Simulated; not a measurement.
Consider the cleavage of the Si–Al bond: `O=C[SiH2][SiH2][AlH2]` + H–F → `O=C[SiH2][SiH2]F` + `[AlH3]`.

Calculated with an electronic-structure code (gas phase, PBE0-D4/def2-TZVP geometries, no zero-point term in ΔE). CCSD(T)/CBS adds triple-zeta CCSD(T) − MP2 to the extrapolated MP2 energy (def2 sets, frozen cores). This one scheme is used for every species. Functionals use def2-TZVPP. One conformer a species, not always the lowest.

Task: Is it downhill or uphill in electronic energy at CCSD(T)/CBS, and by how much? (Estimate.)

Result: the program gave: Downhill: ΔE = -98.2 kJ/mol.

Task: What do these levels give: PBE0-D4, HF/def2-TZVPP, SCS-MP2/def2-TZVPP, CCSD(T)/def2-TZVPP, HF/CBS(def2), MP2/CBS(def2)? (An estimate is asked.)

Result: Computed: PBE0-D4 -80.1, HF/def2-TZVPP -137.2, SCS-MP2/def2-TZVPP -113.2, CCSD(T)/def2-TZVPP -98.6, HF/CBS(def2) -139.8, MP2/CBS(def2) -102.9 kJ/mol.

Largest T1 diagnostic among the species: 0.016.

The D4 term adds +5.2 kJ/mol with B3LYP and +3.1 kJ/mol with PBE0; it sums over pairs of atoms, weighted by their polarisabilities, and B3LYP, whose exchange is more repulsive, gets the larger term. In def2-TZVPP, CCSD(T) changes the Hartree–Fock value by +38.6 kJ/mol (the triples alone add +5.7 kJ/mol) and MP2 changes it by +34.0 kJ/mol.

B3LYP here is the variant with VWN-RPA as its local correlation; programs differ in this.

Wall times of runs on species here (2 to 12 atoms): PBE0-D4/def2-TZVPP single point (4 runs), 0.15 to 4.4 s each; CCSD(T)/def2-TZVPP single point (4 runs), 0.25 s to 3.5 min each. They ran on 2 to 4 threads of Arm Neoverse V1 (where recorded). Some hosts were shared, and the program was a development build.
